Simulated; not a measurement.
Reactions of BFGeH₄ (`[BH2][GeH2][F]`).

Calculated with an electronic-structure code (gas phase, PBE0-D4/def2-TZVP geometries, no zero-point term in ΔE). CCSD(T)/CBS adds triple-zeta CCSD(T) − MP2 to the extrapolated MP2 energy (def2 sets, frozen cores). This one scheme is used for every species. No spin–orbit coupling; open shells (•) take unrestricted orbitals. For Ge outer-core shells are correlated without core-valence functions, which leaves a few kJ/mol of doubt a bond. Scalar relativity is left out up to krypton. Each species was taken in one conformer, which may not be the lowest.

| reaction | HF/CBS(def2) (kJ/mol) | CCSD(T)/CBS(def2) (kJ/mol) |
| --- | --- | --- |
| `[BH2][GeH2][F]` → `[BH2]`• + `[F][GeH2]`• | 261 | 371 |
| `[BH2][GeH2][F]` + NH₃ → `[NH2][GeH2][F]` + BH₃ | -42 | -28 |
| `[BH2][GeH2][F]` + `OB(S)Cl` → `BSB(O)Cl` + `[F][GeH3]` | -80 | -84 |
| `[BH2][GeH2][F]` → `BF` + `[GeH2]` | 45 | 69 |
| `[BH2][GeH2][F]` + `CCO` → `BOCC` + `[F][GeH3]` | -169 | -161 |
| `[BH2][GeH2][F]` + SiH₄ → `[BH2][GeH2][SiH3]` + H–F | 72 | 25 |
| `[BH2][GeH2][F]` + PH₃ → `[BH2][GeH2][PH2]` + H–F | 63 | 23 |
| `[BH2][GeH2][F]` + `O[SiH3]` → `[F][GeH2][O][SiH3]` + BH₃ | -85 | -62 |
| `[BH2][GeH2][F]` + H₂O → `[OH][GeH2][F]` + BH₃ | -68 | -44 |
| `[BH2][GeH2][F]` + `O[SiH](O)[SiH3]` → `BO[SiH](O)[SiH3]` + `[F][GeH3]` | -160 | -146 |

Largest T1 diagnostic: 0.014, for `BSB(O)Cl`.

Wall times of runs on species here: PBE0-D4/def2-TZVP vibrational analysis (23 runs), 0.8 s to 3 min each. They ran on 2 to 4 threads of various AMD EPYC, Arm Neoverse and Intel Xeon processors (where recorded), plus one NVIDIA H100 GPU for one of the runs. Some shared hosts and GPUs; development build.
